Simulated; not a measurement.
Relaxation of Al(NMe3)Et3 (C₉H₂₄AlN) with RKS PBE-D4/def2-SVP.

```sh
$ dft run in.yaml --threads 4 --pin off --events-out ev --progress --plain --max-ram 6963MiB
```

```yaml
crystal:
  periodic: [false, false, false]
  atoms:
    - {symbol: Al, position_ang: [-0.022340, -0.134750, -0.374640]}
    - {symbol: N, position_ang: [0.022690, -0.131670, 1.743590]}
    - {symbol: C, position_ang: [0.282760, -1.480710, 2.221200]}
    - {symbol: C, position_ang: [1.067730, 0.767700, 2.205820]}
    - {symbol: C, position_ang: [-1.274400, 0.324910, 2.215750]}
    - {symbol: H, position_ang: [0.355290, -1.514520, 3.313820]}
    - {symbol: H, position_ang: [1.215010, -1.836790, 1.786540]}
    - {symbol: H, position_ang: [-0.518570, -2.138860, 1.893750]}
    - {symbol: H, position_ang: [2.034660, 0.388690, 1.883360]}
    - {symbol: H, position_ang: [0.918730, 1.746800, 1.756310]}
    - {symbol: H, position_ang: [1.063560, 0.863340, 3.297350]}
    - {symbol: H, position_ang: [-1.438000, 1.346230, 1.880360]}
    - {symbol: H, position_ang: [-2.050890, -0.303170, 1.782440]}
    - {symbol: H, position_ang: [-1.344160, 0.287440, 3.308460]}
    - {symbol: C, position_ang: [1.941000, -0.334470, -0.822110]}
    - {symbol: C, position_ang: [2.060200, -0.603100, -2.331150]}
    - {symbol: H, position_ang: [2.479060, -1.144150, -0.305340]}
    - {symbol: H, position_ang: [2.526630, 0.572550, -0.608610]}
    - {symbol: H, position_ang: [3.100260, -0.683340, -2.654360]}
    - {symbol: H, position_ang: [1.552770, -1.530300, -2.594560]}
    - {symbol: H, position_ang: [1.591870, 0.201310, -2.897380]}
    - {symbol: C, position_ang: [-0.852010, 1.635770, -0.905760]}
    - {symbol: C, position_ang: [-0.236970, 2.986390, -0.505370]}
    - {symbol: H, position_ang: [-1.931210, 1.677800, -0.690190]}
    - {symbol: H, position_ang: [-0.810970, 1.586490, -2.007030]}
    - {symbol: H, position_ang: [-0.674510, 3.808230, -1.075960]}
    - {symbol: H, position_ang: [-0.399930, 3.202970, 0.551300]}
    - {symbol: H, position_ang: [0.836610, 2.988260, -0.688140]}
    - {symbol: C, position_ang: [-1.190650, -1.740080, -0.771270]}
    - {symbol: C, position_ang: [-1.806990, -1.583950, -2.171010]}
    - {symbol: H, position_ang: [-2.019760, -1.946420, -0.076850]}
    - {symbol: H, position_ang: [-0.596730, -2.667840, -0.777380]}
    - {symbol: H, position_ang: [-2.392990, -2.458990, -2.460060]}
    - {symbol: H, position_ang: [-2.460360, -0.713450, -2.205580]}
    - {symbol: H, position_ang: [-1.027370, -1.438350, -2.917300]}
basis:
  gaussian: {orbitals: def2-SVP}
hamiltonian: {xc: pbe, dispersion: d4}
scf: {lower_state_search: "off"}
output: {orbitals: {seedname: orbitals}}
relax: {f_tol: 0.03, max_steps: 70}
```

Run time 41 s (4 threads of Arm Neoverse V1 on a shared host).

Positions (Å) and forces (eV/Å) at steps 1, 2, 3, 4, 7 of 7:

```xyz
35
step=1 energy=-17783.1899 eV
Al   -0.022   -0.135   -0.375    0.054   -0.012    0.225
N     0.023   -0.132    1.744   -0.052    0.022   -0.259
C     0.283   -1.481    2.221    0.016   -0.163   -0.132
C     1.068    0.768    2.206    0.141    0.107   -0.117
C    -1.274    0.325    2.216   -0.168    0.051   -0.082
H     0.355   -1.515    3.314    0.038    0.010    0.598
H     1.215   -1.837    1.787    0.547   -0.263   -0.202
H    -0.519   -2.139    1.894   -0.439   -0.426   -0.159
H     2.035    0.389    1.883    0.582   -0.167   -0.163
H     0.919    1.747    1.756   -0.030    0.626   -0.195
H     1.064    0.863    3.297   -0.021    0.038    0.595
H    -1.438    1.346    1.880   -0.153    0.606   -0.160
H    -2.051   -0.303    1.782   -0.502   -0.344   -0.193
H    -1.344    0.287    3.308   -0.018   -0.026    0.600
C     1.941   -0.334   -0.822   -0.457    0.029   -0.329
C     2.060   -0.603   -2.331   -0.026    0.107    0.700
H     2.479   -1.144   -0.305    0.049   -0.332    0.391
H     2.527    0.573   -0.609    0.123    0.430    0.238
H     3.100   -0.683   -2.654    0.581   -0.065   -0.335
H     1.553   -1.530   -2.595   -0.288   -0.609   -0.318
H     1.592    0.201   -2.897   -0.258    0.477   -0.525
C    -0.852    1.636   -0.906    0.356   -0.119    0.218
C    -0.237    2.986   -0.505   -0.259   -0.815   -0.223
H    -1.931    1.678   -0.690   -0.433   -0.187    0.085
H    -0.811    1.586   -2.007   -0.033   -0.125   -0.463
H    -0.675    3.808   -1.076   -0.190    0.581   -0.252
H    -0.400    3.203    0.551   -0.031    0.220    0.681
H     0.837    2.988   -0.688    0.737    0.134   -0.051
C    -1.191   -1.740   -0.771    0.201    0.394   -0.345
C    -1.807   -1.584   -2.171    0.240   -0.099    0.659
H    -2.020   -1.946   -0.077   -0.230    0.062    0.466
H    -0.597   -2.668   -0.777    0.339   -0.309    0.138
H    -2.393   -2.459   -2.460   -0.373   -0.472   -0.305
H    -2.460   -0.713   -2.206   -0.459    0.551   -0.156
H    -1.027   -1.438   -2.917    0.415    0.088   -0.631
35
step=2 energy=-17783.4150 eV
Al   -0.018   -0.136   -0.352   -0.038    0.040   -0.303
N     0.009   -0.110    1.774    0.001   -0.024   -0.348
C     0.284   -1.477    2.235    0.019   -0.123    0.060
C     1.065    0.805    2.224    0.109    0.096    0.048
C    -1.306    0.341    2.248   -0.122    0.046    0.025
H     0.358   -1.516    3.340    0.013   -0.011    0.175
H     1.232   -1.830    1.797    0.152   -0.047   -0.054
H    -0.520   -2.151    1.903   -0.128   -0.099   -0.050
H     2.044    0.438    1.882    0.143   -0.058   -0.054
H     0.903    1.805    1.791   -0.033    0.134   -0.043
H     1.076    0.886    3.330    0.005    0.004    0.169
H    -1.488    1.372    1.910   -0.021    0.154   -0.053
H    -2.092   -0.304    1.824   -0.112   -0.103   -0.050
H    -1.365    0.306    3.354    0.001   -0.007    0.171
C     1.918   -0.326   -0.864   -0.106   -0.010   -0.067
C     2.074   -0.607   -2.378   -0.058    0.074    0.410
H     2.420   -1.137   -0.290    0.052   -0.079    0.031
H     2.480    0.598   -0.606    0.057    0.084    0.012
H     3.130   -0.690   -2.695    0.187   -0.019   -0.086
H     1.574   -1.549   -2.667   -0.083   -0.164   -0.069
H     1.617    0.196   -2.986   -0.069    0.123   -0.115
C    -0.847    1.608   -0.915    0.170    0.048    0.228
C    -0.205    2.942   -0.482   -0.266   -0.310   -0.209
H    -1.932    1.613   -0.671   -0.105    0.016    0.015
H    -0.826    1.550   -2.026    0.014   -0.029   -0.083
H    -0.644    3.811   -1.009   -0.010    0.183   -0.021
H    -0.338    3.134    0.600   -0.008    0.067    0.185
H     0.882    2.956   -0.681    0.211    0.021   -0.021
C    -1.178   -1.718   -0.805    0.028    0.083   -0.078
C    -1.814   -1.601   -2.211    0.170   -0.029    0.379
H    -1.988   -1.876   -0.058   -0.085   -0.003    0.048
H    -0.564   -2.645   -0.756    0.033   -0.075   -0.003
H    -2.420   -2.485   -2.484   -0.116   -0.145   -0.079
H    -2.475   -0.718   -2.280   -0.118    0.145   -0.034
H    -1.046   -1.482   -2.997    0.115    0.014   -0.136
35
step=3 energy=-17783.4382 eV
Al   -0.025   -0.126   -0.377    0.017    0.005   -0.011
N     0.012   -0.116    1.750    0.001   -0.008   -0.072
C     0.287   -1.489    2.219    0.009   -0.076    0.040
C     1.074    0.801    2.212    0.068    0.051    0.053
C    -1.307    0.337    2.233   -0.073    0.032    0.058
H     0.354   -1.525    3.331   -0.003    0.010   -0.016
H     1.244   -1.843    1.789   -0.014    0.020    0.004
H    -0.518   -2.168    1.883    0.010    0.021    0.000
H     2.057    0.440    1.856   -0.028   -0.001    0.000
H     0.903    1.812    1.798   -0.012   -0.028    0.006
H     1.090    0.861    3.325   -0.005   -0.010   -0.021
H    -1.495    1.372    1.889    0.015   -0.019   -0.001
H    -2.099   -0.316    1.819    0.026    0.002    0.006
H    -1.357    0.308    3.346    0.004    0.000   -0.015
C     1.917   -0.317   -0.852   -0.018   -0.006   -0.064
C     2.079   -0.605   -2.361    0.019    0.022    0.112
H     2.414   -1.130   -0.271   -0.017    0.018   -0.020
H     2.480    0.611   -0.593   -0.007   -0.019   -0.019
H     3.141   -0.693   -2.681   -0.005   -0.004   -0.022
H     1.576   -1.552   -2.653    0.007    0.006   -0.001
H     1.624    0.198   -2.982    0.009   -0.009   -0.002
C    -0.857    1.622   -0.909    0.032    0.066    0.056
C    -0.210    2.954   -0.484   -0.054   -0.108   -0.044
H    -1.944    1.629   -0.661    0.017    0.002   -0.014
H    -0.840    1.558   -2.024   -0.013    0.017   -0.014
H    -0.639    3.842   -1.001    0.012   -0.016    0.011
H    -0.332    3.150    0.605    0.007    0.009   -0.005
H     0.884    2.964   -0.686   -0.003    0.011    0.007
C    -1.184   -1.717   -0.794   -0.025    0.016   -0.055
C    -1.812   -1.617   -2.202    0.041   -0.030    0.098
H    -2.002   -1.849   -0.045    0.021    0.014   -0.030
H    -0.578   -2.652   -0.723   -0.024    0.029   -0.011
H    -2.433   -2.501   -2.470   -0.004    0.012   -0.017
H    -2.466   -0.722   -2.294    0.007   -0.020   -0.005
H    -1.037   -1.520   -2.993   -0.016   -0.008    0.008
35
step=4 energy=-17783.4405 eV
Al   -0.027   -0.121   -0.381   -0.006    0.003   -0.022
N     0.011   -0.116    1.749    0.002   -0.002    0.011
C     0.286   -1.491    2.219    0.002   -0.032    0.008
C     1.075    0.798    2.217    0.028    0.021    0.016
C    -1.307    0.338    2.241   -0.029    0.012    0.013
H     0.351   -1.526    3.331   -0.003    0.006   -0.021
H     1.244   -1.843    1.789   -0.014    0.010    0.006
H    -0.519   -2.169    1.879    0.012    0.013    0.002
H     2.056    0.440    1.854   -0.018    0.004    0.002
H     0.901    1.812    1.812   -0.003   -0.018    0.006
H     1.094    0.848    3.331   -0.004   -0.007   -0.023
H    -1.495    1.372    1.897    0.006   -0.016    0.001
H    -2.100   -0.317    1.831    0.017    0.007    0.007
H    -1.349    0.309    3.354    0.008    0.000   -0.021
C     1.914   -0.310   -0.858    0.013   -0.003   -0.041
C     2.087   -0.605   -2.362   -0.008    0.005    0.033
H     2.409   -1.121   -0.272   -0.005    0.009   -0.001
H     2.478    0.618   -0.602   -0.006   -0.008    0.001
H     3.150   -0.695   -2.681   -0.013    0.001    0.006
H     1.585   -1.553   -2.654    0.008    0.013   -0.001
H     1.636    0.195   -2.991    0.009   -0.014    0.005
C    -0.860    1.625   -0.910    0.012    0.042    0.018
C    -0.210    2.953   -0.485   -0.015   -0.036   -0.009
H    -1.947    1.634   -0.660    0.010    0.000   -0.003
H    -0.849    1.567   -2.026   -0.004    0.001    0.007
H    -0.637    3.844   -0.999    0.007   -0.011    0.006
H    -0.329    3.149    0.605    0.005    0.000   -0.013
H     0.883    2.963   -0.688   -0.015    0.003    0.005
C    -1.187   -1.710   -0.797   -0.023   -0.011   -0.035
C    -1.812   -1.627   -2.205    0.024    0.002    0.030
H    -2.009   -1.830   -0.050    0.011    0.007   -0.006
H    -0.587   -2.646   -0.715   -0.009    0.010    0.001
H    -2.437   -2.511   -2.466    0.007    0.012    0.005
H    -2.462   -0.731   -2.311    0.010   -0.017   -0.004
H    -1.036   -1.544   -2.997   -0.015   -0.005    0.012
35
step=7 energy=-17783.4421 eV
Al   -0.041   -0.107   -0.391    0.000   -0.001    0.001
N     0.012   -0.116    1.744    0.000    0.000    0.001
C     0.280   -1.496    2.203    0.000    0.008   -0.002
C     1.086    0.787    2.212   -0.006   -0.005   -0.004
C    -1.298    0.344    2.251    0.007   -0.003   -0.003
H     0.346   -1.538    3.314    0.001   -0.001    0.004
H     1.236   -1.848    1.770    0.002   -0.002   -0.001
H    -0.528   -2.166    1.859   -0.003   -0.002    0.000
H     2.060    0.433    1.828    0.003   -0.001    0.000
H     0.908    1.808    1.826    0.001    0.003   -0.001
H     1.120    0.817    3.325    0.001    0.002    0.003
H    -1.486    1.377    1.905   -0.001    0.003    0.000
H    -2.097   -0.309    1.853   -0.003   -0.001   -0.001
H    -1.325    0.318    3.364   -0.002    0.000    0.004
C     1.901   -0.293   -0.867   -0.001   -0.001    0.007
C     2.092   -0.614   -2.361    0.000   -0.002   -0.009
H     2.396   -1.089   -0.261    0.000    0.001   -0.002
H     2.454    0.643   -0.621    0.000    0.001   -0.001
H     3.159   -0.704   -2.665    0.001    0.001    0.000
H     1.601   -1.570   -2.643    0.000   -0.001    0.002
H     1.645    0.170   -3.011   -0.001    0.000    0.000
C    -0.878    1.644   -0.896   -0.005   -0.009   -0.003
C    -0.216    2.963   -0.472    0.004    0.010    0.003
H    -1.960    1.654   -0.626    0.000    0.000    0.000
H    -0.888    1.594   -2.011    0.001    0.001    0.000
H    -0.647    3.860   -0.970   -0.001    0.000    0.000
H    -0.314    3.152    0.622   -0.001    0.000    0.001
H     0.874    2.971   -0.692    0.001   -0.001   -0.001
C    -1.207   -1.694   -0.795    0.002   -0.007    0.013
C    -1.786   -1.660   -2.222    0.000    0.010   -0.015
H    -2.053   -1.767   -0.069    0.006    0.000   -0.008
H    -0.628   -2.637   -0.655   -0.006    0.009   -0.003
H    -2.427   -2.537   -2.462    0.000    0.000   -0.001
H    -2.407   -0.754   -2.391    0.008   -0.011    0.002
H    -0.984   -1.636   -2.993   -0.007    0.000    0.011
```
